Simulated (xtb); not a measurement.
xtb input (GFN2-xTB):

```bash
xtb mol.xyz --gfn 2 --sp --chrg 1 --uhf 1
```
mol.xyz:
```
2

Rb    -0.00000000    -0.00000000    -0.67636361
F      0.00000000     0.00000000     2.78060594
```

End of the output:

```
         :::::::::::::::::::::::::::::::::::::::::::::::::::::
         ::                     SUMMARY                     ::
         :::::::::::::::::::::::::::::::::::::::::::::::::::::
         :: total energy              -4.436445686056 Eh    ::
         :: gradient norm              0.004835333656 Eh/a0 ::
         :: HOMO-LUMO gap              4.006767714022 eV    ::
         ::.................................................::
         :: SCC energy                -4.436445820557 Eh    ::
         :: -> isotropic ES            0.180959462072 Eh    ::
         :: -> anisotropic ES         -0.001279334518 Eh    ::
         :: -> anisotropic XC          0.000503389920 Eh    ::
         :: -> dispersion             -0.000483928689 Eh    ::
Note: The following floating-point exceptions are signalling: IEEE_UNDERFLOW_FLAG IEEE_DENORMAL
normal termination of xtb
         :: repulsion energy           0.000000134501 Eh    ::
         :: add. restraining           0.000000000000 Eh    ::
         :: total charge               1.000000000000 e     ::
         :::::::::::::::::::::::::::::::::::::::::::::::::::::

           -------------------------------------------------
          |                Property Printout                |
           -------------------------------------------------

    * Orbital Energies and Occupations

         #    Occupation            Energy/Eh            Energy/eV
      -------------------------------------------------------------
         1        2.0000           -1.0425533             -28.3693
         2        1.9940           -0.7604416             -20.6927
         3        1.5030           -0.7555945             -20.5608
         4        1.5030           -0.7555945             -20.5608 (HOMO)
         5                         -0.6083485             -16.5540 (LUMO)
         6                         -0.3442291              -9.3669
         7                         -0.3442291              -9.3669
         8                         -0.2600402              -7.0761
      -------------------------------------------------------------
                  HL-Gap            0.1472460 Eh            4.0068 eV
             Fermi-level           -0.7187773 Eh          -19.5589 eV

     #   Z          covCN         q      C6AA      α(0)
     1  37 Rb       0.233     0.901  5017.524   344.397
     2   9 F        0.233     0.099     8.873     3.475

 Mol. C6AA /au·bohr⁶  :       5241.951407
 Mol. C8AA /au·bohr⁸  :    1389067.954714
 Mol. α(0) /au        :        347.872026

Wiberg/Mayer (AO) data.
largest (>0.10) Wiberg bond orders for each atom

 ---------------------------------------------------------------------------
     #   Z sym  total        # sym  WBO       # sym  WBO       # sym  WBO
 ---------------------------------------------------------------------------
     1  37 Rb   0.189 --     2 F    0.189
     2   9 F    0.189 --     1 Rb   0.189
 ---------------------------------------------------------------------------

molecular dipole:
                 x           y           z       tot (Debye)
 q only:        0.000       0.000      -0.630
   full:        0.000       0.000      -1.085       2.758
molecular quadrupole (traceless):
                xx          xy          yy          xz          yz          zz
 q only:       -2.105       0.000      -2.105       0.000       0.000       4.210
  q+dip:       -2.518       0.000      -2.518       0.000      -0.000       5.037
   full:       -1.323      -0.000      -1.323      -0.000      -0.000       2.645

           -------------------------------------------------
          | TOTAL ENERGY               -4.436445686056 Eh   |
          | GRADIENT NORM               0.004835333656 Eh/α |
          | HOMO-LUMO GAP               4.006767714022 eV   |
           -------------------------------------------------

------------------------------------------------------------------------
------------------------------------------------------------------------
 total:
 SCF:
```
